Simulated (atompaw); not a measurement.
# How hard is this radium (Ra) PAW (atompaw) potential?

Ra (Z = 88), PAW, made with atompaw 4.2.0.5 (LDA (PW92), scalar-relativistic). Core [Rn], reference 6d0 7s2 7p0. Waves: 7s (bound): rc 3.00 bohr; 7s channel at 0.2 Ry: rc 3.00 bohr; 7p (bound, empty): rc 3.00 bohr; 7p channel at 0.25 Ry: rc 3.00 bohr; 6d (bound, empty): rc 3.00 bohr; 6d channel at 2.5 Ry: rc 3.00 bohr. Local part: vpsmatchnc scheme with l = 3 at 0 Ry, radius 3.00 bohr. Core correction: smooth core density matched at 2.05 bohr. Augmentation charge: sinc compensation charge, radius 2.60 bohr; PAW radius 3.00 bohr; waves and projectors: custom polynom2 7 10 vanderbiltortho.

The pseudo-atom Hamiltonian at the reference potential is diagonalised in spherical Bessel functions j_l(qr) that vanish at 20 bohr, with q² up to the cutoff. All-electron valence levels (Ry): 7s -0.2514, 7p -0.0777, 6d -0.1053.

Question: How do the lowest levels (Ry) of each channel move with the cutoff, and are there ghosts?

Answer:

| cutoff (Ry) | s #1 | s #2 | s #3 | p #1 | p #2 | p #3 | d #1 | f #1 | Σ f·Δε (mRy) |
| --- | --- | --- | --- | --- | --- | --- | --- | --- | --- |
| 8 | -3.4134 | -0.2510 | 0.0034 | -1.2277 | -0.0763 | 0.0550 | -0.1011 | 0.0857 | 0.8 |
| 10 | -3.6059 | -0.2512 | 0.0034 | -1.2297 | -0.0772 | 0.0546 | -0.1038 | 0.0856 | 0.4 |
| 12 | -3.9281 | -0.2512 | 0.0034 | -1.2301 | -0.0774 | 0.0545 | -0.1048 | 0.0855 | 0.4 |
| 400 | -6.6273 | -2.5226 | -0.2514 | -1.7702 | -1.1677 | -0.0776 | -0.1053 | 0.0842 | 0.0 |

Result: ghost states, extra bound levels that the all-electron valence spectrum of the same l lacks: s at -90.2 eV, s at -34.3 eV, p at -24.1 eV, p at -15.9 eV (a true bound ghost makes a file unfit for plane-wave use); 10 mRy is reached at 6 Ry and 1 mRy at 8 Ry.

Cost: the atompaw run behind this took 21 s of wall time on one thread (processor not recorded).
